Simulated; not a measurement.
Reaction (redistribution): `FBO[SiH2][SiH3]` + `CBSCF` → `FBSCF` + `CBO[SiH2][SiH3]`

Computed with an electronic-structure code on PBE0-D4/def2-TZVP structures; ΔE is electronic, products minus reactants. CBS: MP2 limit from def2 TZ/QZ plus the TZ coupled-cluster correction, frozen cores. One conformer a species, not always the lowest.

`FBO[SiH2][SiH3]`:

Z-matrix (Å, degrees):
```
Si
Si 1 2.344
O 1 1.669 2 113.5
H 1 1.486 2 110.7 3 -119.7
H 1 1.486 2 110.8 3 119.8
H 2 1.486 1 110.9 3 61.0
H 2 1.490 1 107.5 3 179.8
H 2 1.486 1 110.9 3 -61.3
B 3 1.338 1 135.9 2 0.4
F 9 1.334 3 120.2 1 -0.1
H 9 1.194 3 121.5 1 179.9
```

`CBSCF`:

```xyz
11

C    -1.047   -1.813   -0.283
B    -0.056   -0.640   -0.028
S    -0.651    1.033    0.076
C     0.857    1.992    0.319
F     1.377    2.414   -0.878
H    -0.949   -2.563    0.510
H    -2.096   -1.525   -0.363
H    -0.760   -2.329   -1.207
H     1.120   -0.818    0.113
H     0.605    2.873    0.912
H     1.599    1.377    0.827
```

`FBSCF`:

Cartesian coordinates in Å:
```
F 1.760 -0.328 0.580
B 1.390 -0.278 -0.689
S -0.320 -0.020 -1.159
C -1.129 0.168 0.446
F -1.121 1.473 0.858
H 2.203 -0.422 -1.551
H -2.164 -0.153 0.324
H -0.618 -0.439 1.193
```

`CBO[SiH2][SiH3]`:

Z-matrix (Å, degrees):
```
C
B 1 1.565
H 1 1.097 2 109.1
H 1 1.093 2 115.6 3 -122.0
H 1 1.095 2 110.0 3 114.9
O 2 1.356 1 123.7 3 118.0
H 2 1.203 1 120.5 3 -61.4
Si 6 1.659 2 133.9 1 0.6
Si 8 2.344 6 111.1 2 -72.5
H 8 1.490 6 110.3 2 49.9
H 8 1.485 6 106.4 2 167.1
H 9 1.487 8 110.6 6 -57.8
H 9 1.489 8 109.4 6 -177.7
H 9 1.488 8 110.5 6 62.6
```

| species | MP2/CBS(def2) energy (Eh) |
| --- | --- |
| `FBO[SiH2][SiH3]` | -781.58627 |
| `CBSCF` | -602.01264 |
| `FBSCF` | -662.00880 |
| `CBO[SiH2][SiH3]` | -721.57682 |

Task: Work out ΔE.

Result: ΔE = (-662.00880) + (-721.57682) − (-781.58627) − (-602.01264) = 0.01329 Eh = +34.9 kJ/mol. CCSD(T)/CBS gives +33.6 kJ/mol.

Largest T1 diagnostic among the species: 0.013.

Wall times of runs on species here (8 to 14 atoms): PBE0-D4/def2-TZVP relaxation (4 runs), 28 s to 3.9 min each; PBE0-D4/def2-TZVP vibrational analysis (2 runs), 2.3 to 4.1 min each. They ran on 2 to 4 threads of Arm Neoverse V1. The hosts were shared, so the times are rough. The program was a development build.
